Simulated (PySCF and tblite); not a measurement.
Results of a calculation; reference values are marked as such.
C9H14O, numbered as in [CH3:1][CH2:2][C@H:3]1[C:4](=[O:5])[C@H:6]2[CH2:7][CH2:8][C@@H:9]1[CH2:10]2.

Conformers came from 60 starts (ETKDG and KDG, MMFF94s, GFN2-xTB); geometries are GFN2-xTB. Energies: PBE0-D3(BJ)/def2-SVP (IEF-PCM, chloroform), with GFN2-xTB thermal terms (modes under about 100 cm⁻¹ blended into free rotors). Symmetry numbers and mirror images are counted. Conformers within 3 kcal/mol (GFN2-xTB free energy) were kept, 6 at most. GIAO shieldings: wB97X-D/pcSseg-1 (IEF-PCM, chloroform). Shifts are against TMS (¹H), TMS (¹³C) at the same level; of two unlike H on one atom, a is the less shielded. Programs: PySCF with density fitting and tblite.

(1) List the conformer-averaged shifts at 298.15 K.

(2) How do the conformers differ?

(3) Which signal moves most, for its nucleus, between 180 and 400 K through the change of populations alone?

Shifts are unscaled: against experiment ¹³C can be off by 15 ppm or more and ¹H by 0.8 ppm.

## Answers

(1) ¹H: 2.43 (H9, 1H), 2.38 (H6, 1H), 1.95 (H7a, 1H), 1.85 (H3, 1H), 1.72 (H2a, 1H), 1.65 (H8a, 1H), 1.63 (H8b, 1H), 1.60 (H10a, 1H), 1.52 (H10b, 1H), 1.31 (H7b, 1H), 1.16 (H2b, 1H), 1.08 (H1, 3H) ppm. ¹³C: 231.9 (C4), 58.2 (C3), 55.0 (C6), 41.0 (C9), 39.2 (C10), 28.0 (C7), 24.8 (C2), 24.5 (C8), 15.4 (C1) ppm.

(2) Torsions listed: C1–C2–C3–C9. The 5-ring runs over atoms 3–4–6–10–9. The 5-ring runs over atoms 6–7–8–9–10.
```
conformer                                                                                                                                 shape  weight %
        1   5-ring between envelope and twist (ring torsions 30, -53, 56, -39, 6°); 5-ring envelope (ring torsions -4, 38, -57, 54, -32°); -63°      75.3
        2  5-ring between envelope and twist (ring torsions 30, -52, 56, -39, 6°); 5-ring envelope (ring torsions -3, 38, -56, 54, -33°); -165°      24.5
        3   5-ring between envelope and twist (ring torsions 30, -53, 56, -39, 6°); 5-ring envelope (ring torsions -3, 38, -57, 55, -33°); 100°       0.2
```

```
signal      1      2      3  average
    H1   1.00   1.32   0.96     1.08
   H2a   1.85   1.31   1.49     1.72
   H2b   1.09   1.38   1.92     1.16
    H3   1.89   1.72   2.26     1.85
    H6   2.38   2.39   2.38     2.38
   H7a   1.94   1.96   1.97     1.95
   H7b   1.29   1.40   1.41     1.31
   H8a   1.64   1.66   1.72     1.65
   H8b   1.63   1.64   1.69     1.63
    H9   2.46   2.34   2.33     2.43
  H10a   1.59   1.61   1.59     1.60
  H10b   1.54   1.48   1.44     1.52
    C1   15.0   16.6   12.7     15.4
    C2   24.0   27.1   22.8     24.8
    C3   58.7   56.8   53.4     58.2
    C4  231.5  233.0  230.0    231.9
    C6   54.7   55.9   56.0     55.0
    C7   28.0   28.2   27.4     28.0
    C8   24.1   25.5   25.4     24.5
    C9   39.9   44.3   45.7     41.0
   C10   39.1   39.3   39.6     39.2
```

(3) H2a: 1.77 ppm at 180 K, 1.75 ppm at 230 K, 1.72 ppm at 298.15 K, 1.71 ppm at 330 K, 1.69 ppm at 400 K.

The run behind this (24 atoms in its input) needed 5.4 min of wall time on one thread of Arm Neoverse V1. The host was shared with other jobs.
